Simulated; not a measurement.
A set of 12 reactions (ligand exchange), with CCSD(T)/CBS values in kJ/mol:

```
                                                                     reaction      ΔE
                          `C[N](C)[Zn][NH2]` + NH₃ → `[NH2][Zn][NH2]` + `CNC`    -9.2
                            `CC[CH2][GeH3]` + `C=CS` → `C=C[S][GeH3]` + `CCC`   -60.3
                `O[SiH](F)[O][GaH2]` + `OBCF` → `FCB[O][GaH2]` + `O[SiH](O)F`   -25.7
`O[SiH2]C[SiH2]Cl` + `F[Si](S)(Cl)Cl` → `F[Si](Cl)(Cl)S[SiH2]Cl` + `C[SiH2]O`   -53.8
       `O[SiH](F)[O][GaH2]` + `[OH][AlH2]` → `[AlH2][O][GaH2]` + `O[SiH](O)F`    10.1
                       `FB(Cl)B1O[SiH]1F` + CH₃SH → `CSB(F)Cl` + `F[SiH]1BO1`   -83.9
   `FB(Cl)B1O[SiH]1F` + `[OH][AlH][OH]` → `[OH][AlH][O]B(F)Cl` + `F[SiH]1BO1`  -156.3
              `[Cl][Hf]([Cl])([I])[I]` + HCl → `[Cl][Hf]([Cl])([Cl])[I]` + HI    -7.3
                       `F[SiH](F)O[SiH2]Cl` + HI → `Cl[SiH2]I` + `O[SiH](F)F`    31.4
       `[CH3][AlH][SiH](F)[SiH3]` + `CBN` → `CBN[SiH3]` + `[CH3][AlH][SiH2]F`   -35.7
  `C1=C[O][Cu-][O+]=C1` + `C[Si](C)(C)O` → `C[Si](C)(C)[O][Cu]` + `O=C/C=C\O`   107.3
                          `C#[C][SnH2][O]C` + NH₃ → `C[O][SnH2][NH2]` + `C#C`    19.4
```

Program: an electronic-structure code. Geometries: PBE0-D4/def2-TZVP. ΔE: electronic, gas phase. CCSD(T)/CBS adds triple-zeta CCSD(T) − MP2 to the extrapolated MP2 energy (def2 sets, frozen cores). This one scheme is used for every species. DFT in def2-TZVPP. B3LYP here is the variant with VWN-RPA as its local correlation; programs differ in this. Elements past krypton have def2 core potentials. For Ga, Ge, Hf, I, Sn outer-core shells are correlated without core-valence functions, which leaves a few kJ/mol of doubt a bond. Scalar relativity is left out up to krypton. One conformer a species, not always the lowest. Close contacts that the SMILES don't draw, and that count in the energies: Ga···O 2.28 Å in `O[SiH](F)[O][GaH2]`; Ga···F 2.18 Å in `FCB[O][GaH2]`.

Task: Give the mean, mean absolute and largest difference (level minus CCSD(T)/CBS, kJ/mol) for: PBE-D4, PBE0-D4, B3LYP-D4, ωB97X-V, ωB97M-V, B2PLYP, PBE, PBE0, SCS-MP2/def2-TZVPP, CCSD/def2-TZVPP, CCSD(T)/def2-TZVPP, MP2/def2-QZVPP, SCS-MP2/def2-QZVPP, MP2/CBS(def2). (Estimate.)

Result: The calculation gave: 
```json
{"level": "PBE-D4", "mean": "1.4", "mean absolute": "7.1", "largest": "24.1"}
{"level": "PBE0-D4", "mean": "1.0", "mean absolute": "4.3", "largest": "16.7"}
{"level": "B3LYP-D4", "mean": "-1.1", "mean absolute": "3.9", "largest": "-7.9"}
{"level": "ωB97X-V", "mean": "-0.2", "mean absolute": "2.7", "largest": "-10.5"}
{"level": "ωB97M-V", "mean": "-1.1", "mean absolute": "2.4", "largest": "-9.2"}
{"level": "B2PLYP", "mean": "-1.3", "mean absolute": "2.7", "largest": "-7.6"}
{"level": "PBE", "mean": "1.0", "mean absolute": "7.7", "largest": "25.1"}
{"level": "PBE0", "mean": "0.5", "mean absolute": "5.1", "largest": "17.4"}
{"level": "SCS-MP2/def2-TZVPP", "mean": "-0.9", "mean absolute": "3.8", "largest": "-10.8"}
{"level": "CCSD/def2-TZVPP", "mean": "1.1", "mean absolute": "3.5", "largest": "11.4"}
{"level": "CCSD(T)/def2-TZVPP", "mean": "1.6", "mean absolute": "2.2", "largest": "8.4"}
{"level": "MP2/def2-QZVPP", "mean": "-1.8", "mean absolute": "4.3", "largest": "9.7"}
{"level": "SCS-MP2/def2-QZVPP", "mean": "-2.0", "mean absolute": "3.5", "largest": "-11.0"}
{"level": "MP2/CBS(def2)", "mean": "-2.3", "mean absolute": "4.6", "largest": "10.2"}
```

The largest T1 diagnostic in the set is 0.025, for `C1=C[O][Cu-][O+]=C1` (customary mark 0.02).

CCSD(T)/CBS is a level of theory with its own doubt, and the functionals carry their triple-zeta basis error, so these figures describe this set and don't rank the functionals.

Wall times of runs on species here (2 to 15 atoms): PBE-D4/def2-TZVPP single point (42 runs), 0.25 to 17 s each on 2 to 4 threads, plus one NVIDIA H100 GPU for 2 of the runs; B3LYP-D4/def2-TZVPP single point (42 runs), 0.25 to 17 s each on 2 to 4 threads, plus one NVIDIA H100 GPU for 2 of the runs; wB97X-V/def2-TZVPP single point (42 runs), 0.6 to 19 s each on 2 to 4 threads, plus one NVIDIA H100 GPU for 2 of the runs; CCSD(T)/def2-QZVPP single point (11 runs), 0.95 s to 5.6 min each on 2 to 4 threads, plus one NVIDIA H100 GPU for 3 of the runs; PBE0-D4/def2-TZVP relaxation (42 runs), 0.65 s to 2.7 min each on 2 to 4 threads, plus one NVIDIA H100 GPU for 3 of the runs; PBE0-D4/def2-TZVP vibrational analysis (39 runs), 1.5 s to 5.4 min each on 2 to 4 threads, plus one NVIDIA H100 GPU for 2 of the runs. They ran on various AMD EPYC, Arm Neoverse and Intel Xeon processors (where recorded). Some hosts and some GPUs were shared, and the program was a development build.
